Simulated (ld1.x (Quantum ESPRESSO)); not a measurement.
# Wu–Cohen ultrasoft dataset for plutonium, scalar-relativistic all-electron reference.

The input file (ld1.x (Quantum ESPRESSO) 7.5):

```
&input
   title='Pu', zed=94., rel=1, dft='WC', iswitch=3,
   config='[Rn] 5f6 6d0 7s1 7p0',
   nld=4, rlderiv=4.85, eminld=-6.0, emaxld=5.0, deld=0.02
 /
 &inputp
   pseudotype=3, tm=.true., lloc=-1, rcloc=2.75,
   nlcc=.true., new_core_ps=.true.,
   file_pseudopw='Pu.UPF', file_wfcaegen='ae.wfc', file_wfcncgen='nc.wfc', file_beta='beta', file_chi='chi', file_wfcusgen='us.wfc'
 /
8
6S  1  0   2.00   0.00  2.20  2.45  0.0
7S  2  0   1.00   0.00  2.20  2.45  0.0
6P  2  1   6.00   0.00  2.30  2.70  0.0
7P  3  1   0.00   0.00  2.30  2.70  0.0
6D  3  2   0.00   0.00  4.00  4.45  0.0
6D  3  2   0.00   1.00  4.00  4.45  0.0
5F  4  3   6.00   0.00  1.10  1.50  0.0
5F  4  3   0.00   0.35  1.10  1.50  0.0
 &test
   configts(1)='5f6 6s2 6p6 6d0 7s1 7p0'
 /
```

Command:

```bash
ld1.x < Pu.in > Pu.out
```

Output (shortened: banner, matrices, multipoles, cross overlaps and the repeated all-electron block are left out):

```
[... start of the log left out ...]

     Computing logarithmic derivative in   4.83304

       Warning: n=2, l=0 expected 1 nodes, found 0
       Setting wfc to zero for this iteration
       (This warning will only be printed once per wavefunction)

       Zero norm: self consistency problem; state:  5 (l=  0, j=0.0)

       Warning: n=4, l=3 expected 0 nodes, found 1
       Setting wfc to zero for this iteration
       (This warning will only be printed once per wavefunction)

       Zero norm: self consistency problem; state:  5 (l=  0, j=0.0)
       Zero norm: self consistency problem; state:  5 (l=  0, j=0.0)
       Zero norm: self consistency problem; state:  1 (l=  3, j=0.0)

       Warning: n=2, l=1 expected 0 nodes, found 1
       Setting wfc to zero for this iteration
       (This warning will only be printed once per wavefunction)

       Zero norm: self consistency problem; state:  5 (l=  0, j=0.0)
       Zero norm: self consistency problem; state:  3 (l=  1, j=0.0)
       Zero norm: self consistency problem; state:  5 (l=  0, j=0.0)
       Zero norm: self consistency problem; state:  3 (l=  1, j=0.0)
       Zero norm: self consistency problem; state:  5 (l=  0, j=0.0)
       Zero norm: self consistency problem; state:  1 (l=  3, j=0.0)
       Zero norm: self consistency problem; state:  2 (l=  0, j=0.0)
       Zero norm: self consistency problem; state:  5 (l=  0, j=0.0)

 %%%%%%%%%%%%%%%%%%%%%%%%%%%%%%%%%%%%%%%%%%%%%%%%%%%%%%%%%%%%%%%%%%%%%%%%%%%%%%
     Error in routine chargeps (1):
     negative rho
 %%%%%%%%%%%%%%%%%%%%%%%%%%%%%%%%%%%%%%%%%%%%%%%%%%%%%%%%%%%%%%%%%%%%%%%%%%%%%%

     stopping ...
```

The run stopped because the pseudo-density turned negative during the self-consistent test, most likely because a state had been found with a wrong node count and its wave set to zero before.

The run took about 1.2 s on one core of a shared server CPU.
